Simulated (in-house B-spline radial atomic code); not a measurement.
Inner levels of berkelium as electrons are removed. A shift is the extra binding of the orbital against the neutral atom ([Rn] 5f9 7s2). Computed with a radial B-spline atomic code at the basis-set limit: non-relativistic Hartree-Fock, average of the configuration, point nuclei.

This level leaves out relativity, spin-orbit splitting included, which matters for heavy ions.

```json
{"ion": "Bk71+", "configuration": "[Ar] 3d8", "shift of 3p (eV)": "4488.08", "shift of 2p (eV)": "4896.24", "shift of 3s (eV)": "4454.61", "radius of 3p (bohr)": "0.14702", "radius of 2p (bohr)": "0.054617", "radius of 3s (bohr)": "0.15559", "Σ<r²> (bohr²)": "0.3843", "change of density at nucleus (bohr⁻³)": "-3494.57"}
{"ion": "Bk72+", "configuration": "[Ar] 3d7", "shift of 3p (eV)": "4651.46", "shift of 2p (eV)": "5120", "shift of 3s (eV)": "4614.28", "radius of 3p (bohr)": "0.1464", "radius of 2p (bohr)": "0.054572", "radius of 3s (bohr)": "0.15501", "Σ<r²> (bohr²)": "0.36264", "change of density at nucleus (bohr⁻³)": "-3254.65"}
{"ion": "Bk73+", "configuration": "[Ar] 3d6", "shift of 3p (eV)": "?", "shift of 2p (eV)": "?", "shift of 3s (eV)": "?", "radius of 3p (bohr)": "?", "radius of 2p (bohr)": "?", "radius of 3s (bohr)": "?", "Σ<r²> (bohr²)": "?", "change of density at nucleus (bohr⁻³)": "?"}
{"ion": "Bk74+", "configuration": "[Ar] 3d5", "shift of 3p (eV)": "?", "shift of 2p (eV)": "?", "shift of 3s (eV)": "?", "radius of 3p (bohr)": "?", "radius of 2p (bohr)": "?", "radius of 3s (bohr)": "?", "Σ<r²> (bohr²)": "?", "change of density at nucleus (bohr⁻³)": "?"}
{"ion": "Bk75+", "configuration": "[Ar] 3d4", "shift of 3p (eV)": "5148.65", "shift of 2p (eV)": "5803.03", "shift of 3s (eV)": "5099.71", "radius of 3p (bohr)": "0.14459", "radius of 2p (bohr)": "0.054435", "radius of 3s (bohr)": "0.1533", "Σ<r²> (bohr²)": "0.30034", "change of density at nucleus (bohr⁻³)": "-2515.76"}
{"ion": "Bk76+", "configuration": "[Ar] 3d3", "shift of 3p (eV)": "5316.73", "shift of 2p (eV)": "6034.61", "shift of 3s (eV)": "5263.65", "radius of 3p (bohr)": "0.14399", "radius of 2p (bohr)": "0.054388", "radius of 3s (bohr)": "0.15273", "Σ<r²> (bohr²)": "0.28043", "change of density at nucleus (bohr⁻³)": "-2263.06"}
```

Q: Fill in the row of Bk73+.

A: shift of 3p (eV): 4816.01; shift of 2p (eV): 5345.72; shift of 3s (eV): 4775.03; radius of 3p (bohr): 0.14579; radius of 2p (bohr): 0.054527; radius of 3s (bohr): 0.15444; Σ<r²> (bohr²): 0.34144; change of density at nucleus (bohr⁻³): -3011.54.

Q: Fill in the row of Bk74+.

A: shift of 3p (eV): 4981.74; shift of 2p (eV): 5573.4; shift of 3s (eV): 4936.84; radius of 3p (bohr): 0.14519; radius of 2p (bohr): 0.054482; radius of 3s (bohr): 0.15387; Σ<r²> (bohr²): 0.32068; change of density at nucleus (bohr⁻³): -2765.25.

Time and hardware: 7 timed runs behind this needed 0.03 to 0.24 s of wall time each (median 0.05 s), on one thread (processor not recorded).
